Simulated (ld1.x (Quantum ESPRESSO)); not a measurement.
## Pseudopotential generation for gallium (Ga): ultrasoft, PBE, scalar-relativistic.

ld1.x (Quantum ESPRESSO) 7.5 was run on this input:

```
&input
   title='Ga', zed=31., rel=1, dft='PBE', iswitch=3,
   config='[Ar] 3d10 4s1.5 4p1.5 4d-2',
   nld=3, rlderiv=2.55, eminld=-3.0, emaxld=5.0, deld=0.02
 /
 &inputp
   pseudotype=3, tm=.true., lloc=-2, rcloc=1.20,
   nlcc=.false.,
   which_augfun='PSQ', rmatch_augfun_nc=.true.,
   file_pseudopw='Ga.UPF', file_wfcaegen='ae.wfc', file_wfcncgen='nc.wfc', file_beta='beta', file_chi='chi', file_wfcusgen='us.wfc'
 /
5
4S  1  0   1.50   0.00  1.30  1.60  0.0
4S  1  0   0.00   0.95  1.30  1.60  0.0
4P  2  1   1.50   0.00  2.15  2.35  0.0
4P  2  1   0.00   5.05  2.15  2.35  0.0
4D  3  2  -2.00   0.10  1.90  2.25  0.0
 &test
   configts(1)='4s1.5 4p1.5'
 /
```

Command:

```bash
ld1.x < Ga.in > Ga.out
```

Resulting log (shortened: banner, matrices, multipoles, cross overlaps and the repeated all-electron block are left out):

```
Program LD1 v.7.5

     !!!!!!!!!!!!!!!!!!! WARNING !!!!!!!!!!!!!!!!!!!!!!!
     Message from routine ld1_readin:
     US requires at least two energies per channel 4D
     !!!!!!!!!!!!!!!!!!!!!!!!!!!!!!!!!!!!!!!!!!!!!!!!!!!
     --------------------------- All-electron run ----------------------------

     Ga
     scalar relativistic calculation

     atomic number is 31.00
     dft =PBE   lsd =0 sic =0 latt =0  beta=0.20 tr2=1.0E-14
     Exchange-correlation= PBE
                           (   1   4   3   4   0   0   0)
     mesh =1205 r(mesh) = 101.09016 a.u. xmin = -7.00 dx = 0.01250
     1 Ry =  13.60569312 eV, c = 137.03599908

     n l     nl                  e(Ry)          e(Ha)          e(eV)
     1 0     1S 1( 2.00)      -751.9623      -375.9811    -10230.9678
     2 0     2S 1( 2.00)       -92.8495       -46.4248     -1263.2818
     2 1     2P 1( 6.00)       -80.8335       -40.4167     -1099.7953
     3 0     3S 1( 2.00)       -10.9603        -5.4801      -149.1218
     3 1     3P 1( 6.00)        -7.3392        -3.6696       -99.8548
     3 2     3D 1(10.00)        -1.4790        -0.7395       -20.1234
     4 0     4S 1( 1.50)        -0.6997        -0.3499        -9.5201
     4 1     4P 1( 1.50)        -0.2189        -0.1095        -2.9788

     final scf error:  7.3E-15 reached in  29 iterations

     Etot =   -3887.641863 Ry,   -1943.820931 Ha,  -52894.062155 eV

     Ekin =    3953.732871 Ry,    1976.866436 Ha,   53793.276136 eV
     Encl =   -9366.674892 Ry,   -4683.337446 Ha, -127440.104162 eV
     Eh   =    1676.175873 Ry,     838.087936 Ha,   22805.534542 eV
     Exc  =    -150.875714 Ry,     -75.437857 Ha,   -2052.768670 eV

     normalization and overlap integrals

     s(1S/1S) =  1.000000  <r> =   0.0486  <r2> =    0.0032  r(max) =   0.0319
     s(2S/2S) =  1.000000  <r> =   0.2178  <r2> =    0.0560  r(max) =   0.1833
     s(2P/2P) =  1.000000  <r> =   0.1907  <r2> =    0.0446  r(max) =   0.1464
     s(3S/3S) =  1.000000  <r> =   0.6518  <r2> =    0.4906  r(max) =   0.5647
     s(3P/3P) =  1.000000  <r> =   0.6791  <r2> =    0.5441  r(max) =   0.5647
     s(3D/3D) =  1.000000  <r> =   0.8085  <r2> =    0.8566  r(max) =   0.5305
     s(4S/4S) =  1.000000  <r> =   2.3164  <r2> =    6.2373  r(max) =   1.8748
     s(4P/4P) =  1.000000  <r> =   3.3081  <r2> =   13.1771  r(max) =   2.4993

     ------------------------ End of All-electron run ------------------------

     --------------------- Generating US pseudopotential ---------------------

      Generating local potential from pseudized AE potential:
      Matching radius rcloc =   1.2000
      Enforcing V''(0)=0 (lloc=-2)

      Local pseudo, rcloc= 1.210 Estimated cut-off energy=    21.68 Ry
      Wfc-us  4S rcutus= 1.594  Estimated cut-off energy=    16.51 Ry
      Wfc-us  4S rcutus= 1.594  Estimated cut-off energy=    18.65 Ry
      Wfc-us  4P rcutus= 2.377  Estimated cut-off energy=    13.15 Ry
      Wfc-us  4P rcutus= 2.377  Estimated cut-off energy=    29.01 Ry
      Wfc-us  4D rcutus= 2.261  Estimated cut-off energy=    19.82 Ry

     Q pseudized with Bessel functions
     Expected ecutrho=     144.5603 due to l1=  0   l2=  2

     ------------------- End of pseudopotential generation -------------------

     Computing logarithmic derivative in   2.54666
     Computing logarithmic derivative in   2.54666
     Computing the partial wave expansion
     R is outside the sphere for l=    0 j= 0.00
     R is outside the sphere for l=    0 j= 0.00
     R is outside the sphere for l=    1 j= 0.00
     R is outside the sphere for l=    1 j= 0.00
     R is outside the sphere for l=    2 j= 0.00

     ---------------------- Testing the pseudopotential ----------------------

     Ga
     scalar relativistic calculation

     atomic number is 31.00   valence charge is  3.00
     dft =PBE   lsd =0 sic =0 latt =0  beta=0.20 tr2=1.0E-14
     mesh =1205 r(mesh) = 101.09016 xmin = -7.00 dx = 0.01250

     n l     nl             e AE (Ry)        e PS (Ry)    De AE-PS (Ry)
     1 0     4S   1( 1.50)       -0.69971       -0.69972        0.00000
     2 1     4P   1( 1.50)       -0.21894       -0.21894        0.00000

     eps = 3.2E-15  iter =  3

     Etot =   -3887.641863 Ry,   -1943.820931 Ha,  -52894.062155 eV
     Etotps =    -3.955895 Ry,      -1.977948 Ha,     -53.822699 eV

     Ekin =       1.640420 Ry,       0.820210 Ha,      22.319048 eV
     Encl =      -8.583206 Ry,      -4.291603 Ha,    -116.780465 eV
     Ehrt =       2.934061 Ry,       1.467031 Ha,      39.919937 eV
     Ecxc =      -1.238394 Ry,      -0.619197 Ha,     -16.849215 eV
     Epseu=       1.291224 Ry,       0.645612 Ha,      17.567995 eV

     ---------------------- End of pseudopotential test ----------------------
```

Generation and configuration tests took about 0.69 s on one core of a shared server CPU.
